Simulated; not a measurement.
**Molecular dynamics of H₁₁NOSi₄**

Input:

```yaml
crystal:
  periodic: [false, false, false]
  atoms:
    - { symbol: Si, position_ang: [-2.027041, -1.61257, -1.50396] }
    - { symbol: "N", position_ang: [-0.680877, -1.51019, -0.405356] }
    - { symbol: Si, position_ang: [0.300015, -0.10513, -0.166095] }
    - { symbol: Si, position_ang: [2.158664, -0.653857, 1.00409] }
    - { symbol: O, position_ang: [-0.675146, 1.058524, 0.606823] }
    - { symbol: Si, position_ang: [-0.020712, 2.611314, 0.774366] }
    - { symbol: H, position_ang: [-2.233281, -2.987389, -1.899339] }
    - { symbol: H, position_ang: [-3.273429, -1.133426, -0.9401] }
    - { symbol: H, position_ang: [-1.713042, -0.805976, -2.658383] }
    - { symbol: H, position_ang: [-0.747296, -2.147348, 0.404376] }
    - { symbol: H, position_ang: [0.648462, 0.396083, -1.486197] }
    - { symbol: H, position_ang: [2.757993, -1.853553, 0.469783] }
    - { symbol: H, position_ang: [1.860038, -0.89186, 2.396229] }
    - { symbol: H, position_ang: [3.145888, 0.397226, 0.939237] }
    - { symbol: H, position_ang: [0.360317, 3.188916, -0.499877] }
    - { symbol: H, position_ang: [-1.036815, 3.435622, 1.384351] }
    - { symbol: H, position_ang: [1.157262, 2.613413, 1.620252] }
magnetization:
  spin_polarized: true
basis:
  gaussian: { orbitals: STO-3G }
hamiltonian:
  xc: pbe0
  dispersion: d4
md:
  timestep: 0.25
  n_steps: 48
  ensemble: nve_milne
  temperature: 300.0
  initial_velocities: maxwell_boltzmann
  seed: 517539
```

Launched with:

```bash
$ dft run input.yaml --threads 1 --pin off --max-ram 2048MiB --backend cpu --events-out ev --progress --plain --runs-dir out
```

It starts from a relaxed structure.

Output, in part (step lines, the closing report, with atoms numbered from 0):

```
md step     0: t =     0.00 fs  T =   300.0 K  F+E_penalty+E_count = -34799.27051889 eV  E_kin = 0.581670 eV  conserved = -34798.68884890 eV  (23 SCF iters)
md step     1: t =     0.25 fs  T =   297.9 K  F+E_penalty+E_count = -34799.26650979 eV  E_kin = 0.577675 eV  conserved = -34798.68883451 eV  (21 SCF iters)
md step     2: t =     0.50 fs  T =   292.0 K  F+E_penalty+E_count = -34799.25500416 eV  E_kin = 0.566157 eV  conserved = -34798.68884708 eV  (21 SCF iters)
md step     3: t =     0.75 fs  T =   282.6 K  F+E_penalty+E_count = -34799.23670294 eV  E_kin = 0.547849 eV  conserved = -34798.68885441 eV  (21 SCF iters)
md step     4: t =     1.00 fs  T =   270.2 K  F+E_penalty+E_count = -34799.21272845 eV  E_kin = 0.523879 eV  conserved = -34798.68884899 eV  (21 SCF iters)
md step     5: t =     1.25 fs  T =   255.7 K  F+E_penalty+E_count = -34799.18454701 eV  E_kin = 0.495699 eV  conserved = -34798.68884798 eV  (21 SCF iters)
md step     6: t =     1.50 fs  T =   239.8 K  F+E_penalty+E_count = -34799.15386816 eV  E_kin = 0.465014 eV  conserved = -34798.68885460 eV  (21 SCF iters)
md step     7: t =     1.75 fs  T =   223.7 K  F+E_penalty+E_count = -34799.12251614 eV  E_kin = 0.433666 eV  conserved = -34798.68885026 eV  (21 SCF iters)
md step     8: t =     2.00 fs  T =   208.1 K  F+E_penalty+E_count = -34799.09229458 eV  E_kin = 0.403446 eV  conserved = -34798.68884907 eV  (21 SCF iters)
md step     9: t =     2.25 fs  T =   193.9 K  F+E_penalty+E_count = -34799.06484734 eV  E_kin = 0.375994 eV  conserved = -34798.68885303 eV  (21 SCF iters)
md step    10: t =     2.50 fs  T =   181.9 K  F+E_penalty+E_count = -34799.04152062 eV  E_kin = 0.352670 eV  conserved = -34798.68885080 eV  (21 SCF iters)
md step    11: t =     2.75 fs  T =   172.5 K  F+E_penalty+E_count = -34799.02326419 eV  E_kin = 0.334414 eV  conserved = -34798.68885055 eV  (21 SCF iters)
md step    12: t =     3.00 fs  T =   165.9 K  F+E_penalty+E_count = -34799.01055764 eV  E_kin = 0.321707 eV  conserved = -34798.68885110 eV  (21 SCF iters)
md step    13: t =     3.25 fs  T =   162.2 K  F+E_penalty+E_count = -34799.00338113 eV  E_kin = 0.314530 eV  conserved = -34798.68885141 eV  (21 SCF iters)
md step    14: t =     3.50 fs  T =   161.1 K  F+E_penalty+E_count = -34799.00124420 eV  E_kin = 0.312393 eV  conserved = -34798.68885125 eV  (21 SCF iters)
md step    15: t =     3.75 fs  T =   162.2 K  F+E_penalty+E_count = -34799.00325342 eV  E_kin = 0.314405 eV  conserved = -34798.68884846 eV  (21 SCF iters)
md step    16: t =     4.00 fs  T =   164.7 K  F+E_penalty+E_count = -34799.00821329 eV  E_kin = 0.319362 eV  conserved = -34798.68885104 eV  (21 SCF iters)
md step    17: t =     4.25 fs  T =   168.1 K  F+E_penalty+E_count = -34799.01476316 eV  E_kin = 0.325912 eV  conserved = -34798.68885155 eV  (21 SCF iters)
md step    18: t =     4.50 fs  T =   171.6 K  F+E_penalty+E_count = -34799.02151101 eV  E_kin = 0.332665 eV  conserved = -34798.68884630 eV  (21 SCF iters)
md step    19: t =     4.75 fs  T =   174.5 K  F+E_penalty+E_count = -34799.02716103 eV  E_kin = 0.338310 eV  conserved = -34798.68885108 eV  (22 SCF iters)
md step    20: t =     5.00 fs  T =   176.3 K  F+E_penalty+E_count = -34799.03062342 eV  E_kin = 0.341772 eV  conserved = -34798.68885186 eV  (22 SCF iters)
md step    21: t =     5.25 fs  T =   176.5 K  F+E_penalty+E_count = -34799.03108782 eV  E_kin = 0.342243 eV  conserved = -34798.68884529 eV  (23 SCF iters)
md step    22: t =     5.50 fs  T =   174.9 K  F+E_penalty+E_count = -34799.02805910 eV  E_kin = 0.339208 eV  conserved = -34798.68885093 eV  (22 SCF iters)
md step    23: t =     5.75 fs  T =   171.5 K  F+E_penalty+E_count = -34799.02135915 eV  E_kin = 0.332507 eV  conserved = -34798.68885202 eV  (22 SCF iters)
md step    24: t =     6.00 fs  T =   166.2 K  F+E_penalty+E_count = -34799.01109430 eV  E_kin = 0.322249 eV  conserved = -34798.68884542 eV  (22 SCF iters)
md step    25: t =     6.25 fs  T =   159.2 K  F+E_penalty+E_count = -34798.99760302 eV  E_kin = 0.308752 eV  conserved = -34798.68885094 eV  (22 SCF iters)
md step    26: t =     6.50 fs  T =   150.9 K  F+E_penalty+E_count = -34798.98139144 eV  E_kin = 0.292540 eV  conserved = -34798.68885192 eV  (22 SCF iters)
md step    27: t =     6.75 fs  T =   141.4 K  F+E_penalty+E_count = -34798.96307252 eV  E_kin = 0.274226 eV  conserved = -34798.68884624 eV  (22 SCF iters)
md step    28: t =     7.00 fs  T =   131.2 K  F+E_penalty+E_count = -34798.94331915 eV  E_kin = 0.254469 eV  conserved = -34798.68885063 eV  (21 SCF iters)
md step    29: t =     7.25 fs  T =   120.7 K  F+E_penalty+E_count = -34798.92282960 eV  E_kin = 0.233979 eV  conserved = -34798.68885084 eV  (22 SCF iters)
md step    30: t =     7.50 fs  T =   110.1 K  F+E_penalty+E_count = -34798.90231738 eV  E_kin = 0.213471 eV  conserved = -34798.68884684 eV  (22 SCF iters)
md step    31: t =     7.75 fs  T =    99.9 K  F+E_penalty+E_count = -34798.88251010 eV  E_kin = 0.193660 eV  conserved = -34798.68884998 eV  (22 SCF iters)
md step    32: t =     8.00 fs  T =    90.4 K  F+E_penalty+E_count = -34798.86414964 eV  E_kin = 0.175299 eV  conserved = -34798.68885047 eV  (22 SCF iters)
md step    33: t =     8.25 fs  T =    82.1 K  F+E_penalty+E_count = -34798.84799421 eV  E_kin = 0.159146 eV  conserved = -34798.68884868 eV  (22 SCF iters)
md step    34: t =     8.50 fs  T =    75.3 K  F+E_penalty+E_count = -34798.83480486 eV  E_kin = 0.145956 eV  conserved = -34798.68884936 eV  (21 SCF iters)
md step    35: t =     8.75 fs  T =    70.4 K  F+E_penalty+E_count = -34798.82531231 eV  E_kin = 0.136463 eV  conserved = -34798.68884975 eV  (21 SCF iters)
md step    36: t =     9.00 fs  T =    67.7 K  F+E_penalty+E_count = -34798.82017194 eV  E_kin = 0.131322 eV  conserved = -34798.68885015 eV  (21 SCF iters)
md step    37: t =     9.25 fs  T =    67.6 K  F+E_penalty+E_count = -34798.81991156 eV  E_kin = 0.131062 eV  conserved = -34798.68884913 eV  (21 SCF iters)
md step    38: t =     9.50 fs  T =    70.2 K  F+E_penalty+E_count = -34798.82486938 eV  E_kin = 0.136020 eV  conserved = -34798.68884915 eV  (21 SCF iters)
md step    39: t =     9.75 fs  T =    75.5 K  F+E_penalty+E_count = -34798.83514426 eV  E_kin = 0.146293 eV  conserved = -34798.68885135 eV  (21 SCF iters)
md step    40: t =    10.00 fs  T =    83.4 K  F+E_penalty+E_count = -34798.85056085 eV  E_kin = 0.161712 eV  conserved = -34798.68884879 eV  (19 SCF iters)
md step    41: t =    10.25 fs  T =    93.8 K  F+E_penalty+E_count = -34798.87065038 eV  E_kin = 0.181802 eV  conserved = -34798.68884846 eV  (19 SCF iters)
md step    42: t =    10.50 fs  T =   106.1 K  F+E_penalty+E_count = -34798.89465892 eV  E_kin = 0.205807 eV  conserved = -34798.68885199 eV  (19 SCF iters)
md step    43: t =    10.75 fs  T =   120.0 K  F+E_penalty+E_count = -34798.92157919 eV  E_kin = 0.232730 eV  conserved = -34798.68884877 eV  (24 SCF iters)
md step    44: t =    11.00 fs  T =   134.8 K  F+E_penalty+E_count = -34798.95019791 eV  E_kin = 0.261350 eV  conserved = -34798.68884825 eV  (21 SCF iters)
md step    45: t =    11.25 fs  T =   149.7 K  F+E_penalty+E_count = -34798.97916635 eV  E_kin = 0.290314 eV  conserved = -34798.68885268 eV  (21 SCF iters)
md step    46: t =    11.50 fs  T =   164.1 K  F+E_penalty+E_count = -34799.00707863 eV  E_kin = 0.318230 eV  conserved = -34798.68884852 eV  (21 SCF iters)
md step    47: t =    11.75 fs  T =   177.3 K  F+E_penalty+E_count = -34799.03255736 eV  E_kin = 0.343710 eV  conserved = -34798.68884780 eV  (22 SCF iters)
md step    48: t =    12.00 fs  T =   188.5 K  F+E_penalty+E_count = -34799.05434238 eV  E_kin = 0.365490 eV  conserved = -34798.68885255 eV  (25 SCF iters)
Total energy: -34799.05436484 eV, -1278.8416602617 hartree
Atom 0 at    -2.013825    -1.623650    -1.507892 Å, force    -0.076172     0.100005     0.489728 eV/Å
Atom 1 at    -0.710559    -1.518068    -0.368873 Å, force     0.035307    -0.964134     0.593627 eV/Å
Atom 2 at     0.283302    -0.141185    -0.201646 Å, force     0.375673     1.557572     0.740181 eV/Å
Atom 3 at     2.163622    -0.625715     1.011836 Å, force    -0.753735    -0.337893    -0.881550 eV/Å
Atom 4 at    -0.704057     1.063933     0.560165 Å, force     0.496770     0.613314     0.364213 eV/Å
Atom 5 at     0.004293     2.626478     0.809692 Å, force    -0.077799    -0.697139     0.087737 eV/Å
Atom 6 at    -2.170417    -3.006892    -1.915476 Å, force    -0.126539     0.175354    -0.142415 eV/Å
Atom 7 at    -3.248606    -1.137830    -0.911377 Å, force    -0.047002    -0.198926    -0.224607 eV/Å
Atom 8 at    -1.648672    -0.727803    -2.576382 Å, force    -0.097616    -0.156421    -0.231071 eV/Å
Atom 9 at    -0.750096    -2.168978     0.452056 Å, force    -0.033142     0.520215    -0.706895 eV/Å
Atom 10 at     0.568830     0.383494    -1.530303 Å, force     0.099605    -0.214351    -0.009690 eV/Å
Atom 11 at     2.719213    -1.802914     0.391198 Å, force     0.175240    -0.056476     0.137712 eV/Å
Atom 12 at     1.731146    -0.986454     2.335505 Å, force     0.272190     0.119802     0.251583 eV/Å
Atom 13 at     3.175648     0.399219     0.983078 Å, force    -0.042486     0.089948     0.219819 eV/Å
Atom 14 at     0.332495     3.196251    -0.465860 Å, force     0.091534     0.248029    -0.318453 eV/Å
Atom 15 at    -0.884273     3.544525     1.508202 Å, force    -0.138543    -0.479453    -0.229607 eV/Å
Atom 16 at     1.234789     2.649402     1.593311 Å, force    -0.153285    -0.319446    -0.140313 eV/Å
Dipole moment:     0.083107    -0.151718     0.030668 e Å
```

All steps were run. The conserved energy stayed within 0.00082 meV per atom of its start (net change -0.00024 meV per atom), so the integration is sound. A run of 0.012 ps of so small a system gives no equilibrium averages. Limits of this set-up: minimal basis.

The same pairs are bonded in the first frame and the last. Pairs count as bonded within 1.25 times the sum of covalent radii (0.12 Å more for H–H).

Last frame:

```xyz
17
Properties=species:S:1:pos:R:3
Si -2.014 -1.624 -1.508
N -0.711 -1.518 -0.369
Si 0.283 -0.141 -0.202
Si 2.164 -0.626 1.012
O -0.704 1.064 0.560
Si 0.004 2.627 0.810
H -2.170 -3.007 -1.915
H -3.249 -1.138 -0.911
H -1.649 -0.728 -2.576
H -0.750 -2.169 0.452
H 0.569 0.384 -1.530
H 2.719 -1.803 0.391
H 1.731 -0.987 2.336
H 3.176 0.399 0.983
H 0.333 3.196 -0.466
H -0.884 3.545 1.508
H 1.235 2.649 1.593
```

Run time: 6.8 min on 1 CPU thread of a shared host.
